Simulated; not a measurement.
Cost and result for the atomization energy of C3H9GaOS, SMILES `C[CH](C)[Ga]([OH])[SH]` (15 atoms, 14 bonds).

```xyz
15

C     0.614    1.306   -0.947
C    -0.212    0.656    0.158
C    -1.688    0.569   -0.209
Ga    0.507   -1.112    0.678
O     2.241   -1.567    0.638
S    -0.742   -2.780    1.388
H     0.576    0.728   -1.875
H     1.666    1.417   -0.671
H     0.232    2.307   -1.178
H    -0.116    1.267    1.065
H    -2.095    1.565   -0.421
H    -2.288    0.133    0.594
H    -1.847   -0.040   -1.103
H     2.824   -0.876    0.316
H     0.328   -3.574    1.566
```

Total charge 0; spin multiplicity 1. Correlated methods include outer-core shells of Ga, which these sets cover unevenly. Scalar relativity is left out up to krypton. All single points use the PBE0-D4/def2-TZVP geometry. It is one conformer, not always the lowest. Program: an electronic-structure code. All runs use 2 threads of an AMD EPYC 7R13 on a shared host and a share of an NVIDIA H100 80 GB. Times are those of one run each, without the atoms' runs, and a repeat can differ threefold. Electronic energies, without spin–orbit coupling; frozen cores. CCSD(T)/CBS adds CCSD(T) − MP2 in def2-TZVPP to the MP2 limit, and its time is that of the two runs behind it. T1 = 0.012. With those shells the extrapolation isn't a true limit. B3LYP takes the VWN-RPA correlation (the form of Gaussian; ORCA's B3LYP/G).

CCSD(T)/CBS is a level of theory with its own doubt, some kJ/mol a heavy atom from the limit and from the frozen cores, so smaller differences don't rank the functionals.

| level | functions | wall time | atomization (kcal/mol) | difference from CCSD(T)/CBS | per bond |
| --- | --- | --- | --- | --- | --- |
| ωB97X-V/def2-TZVPP | 340 | 7.5 s | 1316.7 | -1.7 | -0.1 |
| B3LYP-D4/def2-TZVPP (with forces) | 340 | 8.5 s | 1307.9 | -10.5 | -0.7 |
| PBE-D4/def2-TZVPP (with forces) | 340 | 11 s | 1334.2 | 15.8 | 1.1 |
| r2SCAN-D4/def2-TZVPP (with forces) | 340 | 12 s | 1318.7 | 0.3 | 0.0 |
| MP2/def2-QZVPP | 657 | 12 s | 1324.4 | 6.0 | 0.4 |
| PBE0-D4/def2-TZVPP | 340 | 13 s | 1315.7 | -2.7 | -0.2 |
| B2PLYP/def2-TZVPP | 340 | 15 s | 1297.5 | -20.9 | -1.5 |
| CCSD(T)/def2-TZVPP | 340 | 16 s | 1288.2 | -30.2 | -2.2 |
| ωB97M-V/def2-TZVPP (with forces) | 340 | 17 s | 1315.4 | -3.0 | -0.2 |
| CCSD(T)/CBS(def2) | – | 27 s | 1318.4 | 0.0 | 0.0 |

In def2-TZVPP, CCSD(T) changes the Hartree–Fock value by +324.5 kcal/mol (the triples alone add +18.7 kcal/mol) and MP2 changes it by +343.1 kcal/mol; breaking electron pairs costs correlation energy, which Hartree–Fock lacks. The D4 term adds +13.5 kcal/mol with B3LYP and +7.2 kcal/mol with PBE0; it sums over pairs of atoms, weighted by their polarisabilities, and B3LYP, whose exchange is more repulsive, gets the larger term. From PBE to PBE0 (25 % exact exchange), in def2-TZVPP and without D4, the atomization energy moves by −17.2 kcal/mol: exact exchange takes away binding that semilocal exchange gives to molecules.
